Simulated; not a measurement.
Species: the iron ion Fe17+. Configuration: [He] 2s2 2p5.

Method: non-relativistic Kohn-Sham, LDA (Slater exchange, Perdew-Wang correlation), spin-unpolarised, spherical densities, point nucleus; computed with a radial shooting solver on a logarithmic mesh with Libxc functionals.

Energy parts (hartree):
part                       energy
total                 -1090.99818
kinetic                1090.26910
electron-nucleus      -2346.07168
Hartree                 199.34943
exchange-correlation    -34.54503

Orbitals (lengths in bohr, moments of r in powers of bohr; r(max) is where P^2 peaks):
orbital,occ.,eigenvalue (hartree),<1/r>,<r>,<r^2>,r(max)
1s,2,-279.1173,25.50,0.05916,0.004690,0.03900
2s,2,-51.77014,5.637,0.2621,0.08062,0.2217
2p,5,-48.22915,5.593,0.2274,0.06296,0.1766
3s,0,-20.01694,2.263,0.6459,0.4739,0.6095
3p,0,-18.91652,2.219,0.6266,0.4521,0.5867

The highest occupied level is 2p at -1312.4 eV. Virial ratio -V/T = 2.00067. The electron density at the nucleus is 1.18e+04 e/bohr^3. The density falls to 0.001 e/bohr^3 at r = 0.87 bohr. Summed over all electrons, <r^2> = 0.4854 bohr^2, which gives a Langevin (diamagnetic) susceptibility term of -0.384 x 10^-6 cm^3/mol.

The run behind this took 0.06 s of wall time on one thread (processor not recorded).
